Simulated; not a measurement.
`C[O][Ga]([OH])[Cl]` + `C[CH2][InH2]` → `C[CH](C)[InH2]` + `[OH][Ga]([OH])[Cl]`  (formal exchange of groups at a C–O bond)

Gas-phase electronic energies from the program, PBE0-D4/def2-TZVP geometries. CBS: MP2 limit from def2 TZ/QZ plus the TZ coupled-cluster correction, frozen cores. Functionals use def2-TZVPP. def2 core potentials past Kr. For Ga, In outer-core shells are correlated without core-valence functions, which leaves a few kJ/mol of doubt a bond. Scalar relativity is left out up to krypton. One conformer a species, not always the lowest.

`C[O][Ga]([OH])[Cl]`:

Cartesian coordinates in Å:
```
C -1.273 -0.893 -0.350
O 0.116 -0.670 -0.258
Ga 0.841 0.832 0.324
O 2.599 0.987 0.392
Cl -0.377 2.455 0.942
H -1.870 -0.030 -0.032
H -1.548 -1.747 0.277
H -1.537 -1.128 -1.385
H 3.048 0.194 0.089
```

`C[CH2][InH2]`:

Cartesian coordinates in Å:
```
C -0.620 1.227 -0.119
C -0.144 -0.105 -0.682
In 0.875 -1.400 0.723
H -1.127 1.832 -0.878
H 0.210 1.825 0.268
H -1.322 1.092 0.708
H 0.539 0.046 -1.525
H -0.983 -0.681 -1.089
H 1.474 -2.948 0.230
H 1.097 -0.887 2.364
```

`C[CH](C)[InH2]`:

Cartesian coordinates in Å:
```
C 1.289 0.587 -0.450
C 0.237 -0.417 0.003
C -0.837 -0.601 -1.062
In -0.668 0.208 1.886
H 1.731 0.284 -1.409
H 0.860 1.583 -0.599
H 2.111 0.686 0.264
H 0.721 -1.381 0.186
H -1.386 0.327 -1.249
H -1.569 -1.369 -0.795
H -0.391 -0.903 -2.019
H -0.671 -0.773 3.313
H -1.428 1.769 1.932
```

`[OH][Ga]([OH])[Cl]`:

Cartesian coordinates in Å:
```
O -0.470 0.203 -1.417
Ga -0.007 0.164 0.294
O 0.865 -1.233 0.931
Cl -0.479 1.767 1.600
H -0.940 1.001 -1.670
H 1.030 -1.902 0.261
```

CCSD(T)/CBS gives -13.6 kcal/mol.

(1) Another level gave -11.3 kcal/mol. Which?
A. ωB97X-V/def2-TZVPP
B. MP2/def2-TZVPP
C. HF/def2-TZVPP
D. CCSD/def2-TZVPP

Largest T1 diagnostic among the species: 0.013.

Answers

(1) A. ωB97X-V -11.3, CCSD/def2-TZVPP -12.2, HF/def2-TZVPP -8.8, MP2/def2-TZVPP -14.3 kcal/mol.

In def2-TZVPP, CCSD(T) changes the Hartree–Fock value by −3.8 kcal/mol (the triples alone add −0.4 kcal/mol) and MP2 changes it by −5.5 kcal/mol.

CCSD(T)/CBS has its own doubt, a few kJ/mol and more with outer-core shells, so smaller differences from it don't rank the levels.

Wall-clock times of runs on species here (6 to 13 atoms): PBE0-D4/def2-TZVPP single point (4 runs), 1.9 to 7 s each on 2 to 4 threads; wB97X-V/def2-TZVPP single point (4 runs), 4.8 to 18 s each on 2 to 4 threads; CCSD(T)/def2-TZVPP single point (4 runs), 7.5 to 64 s each on 2 to 4 threads, plus one NVIDIA H100 GPU for 2 of the runs; PBE0-D4/def2-TZVP relaxation (4 runs), 16 to 79 s each on 2 to 4 threads, plus one NVIDIA H100 GPU for one of the runs; PBE0-D4/def2-TZVP vibrational analysis (3 runs), 78 s to 10 min each on 2 to 4 threads. The processor was AMD EPYC 7R13 (where recorded). Some hosts and some GPUs were shared, so the times are rough. The program was a development build.
